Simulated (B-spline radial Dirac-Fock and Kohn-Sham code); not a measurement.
## Internal conversion coefficients of Ra at 88.1 keV

Z = 88 (radium), transition energy 88.1 keV. Method: a Dirac-Hartree-Slater potential of the neutral atom with a Latter tail (no hole, which puts coefficients of high multipoles low close above an edge), finite nucleus with surface currents. Computed with a radial B-spline solver. The K shell is not open to conversion at this energy. Subshells that would emit electrons below 1 keV are left out.

Input of the calculation (task.json; shells as n, l, electrons):

```json
{"items": [{
  "Z": 88,
  "q": 0,
  "cfg": [[1, 0, 2], [2, 0, 2], [2, 1, 6], [3, 0, 2], [3, 1, 6], [3, 2, 10], [4, 0, 2], [4, 1, 6], [4, 2, 10], [4, 3, 14], [5, 0, 2], [5, 1, 6], [5, 2, 10], [6, 0, 2], [6, 1, 6], [7, 0, 2]],
  "A": 226,
  "rrms": 5.7211,
  "do": "conversion",
  "gamma": [88.1],
  "edges": {"L1": 19237.0, "L2": 18484.0, "L3": 15444.0, "M1": 4822.0, "M2": 4490.0, "M3": 3792.0, "M4": 3248.0, "M5": 3105.0, "N1": 1208.0, "N2": 1058.0, "N3": 879.0, "N4": 636.0, "N5": 603.0, "N6": 299.0, "N7": 299.0, "O1": 254.0, "O2": 200.0, "O3": 153.0, "O4": 68.0, "O5": 68.0}
}]}
```

Command: `python xray2_run.py task.json out`

```
subshell  electron energy (keV)        E1      E2      E5    M3     M4
      L1                  68.86    0.0564   0.279    1570   426   3630
      L2                  69.62    0.0319    7.24   45800  57.6    604
      L3                  72.66    0.0304    5.48   27800   827  18400
      M1                  83.28    0.0130  0.0873     675   135   1400
      M2                  83.61   0.00726    1.91   17700  19.1    231
      M3                  84.31   0.00730    1.51    9460   259   6640
      M4                  84.85  0.000595  0.0219   10100  4.21    140
      M5                  84.99  0.000672  0.0140    8210  3.53    534
   total                            0.157    17.7  138000  1880  34900
```

Task: For a pure E1 transition, what fraction of decays emits a photon?

Result: 1/(1 + α) = 0.864 with the total α = 0.157; the total includes the outer subshells that are not listed.
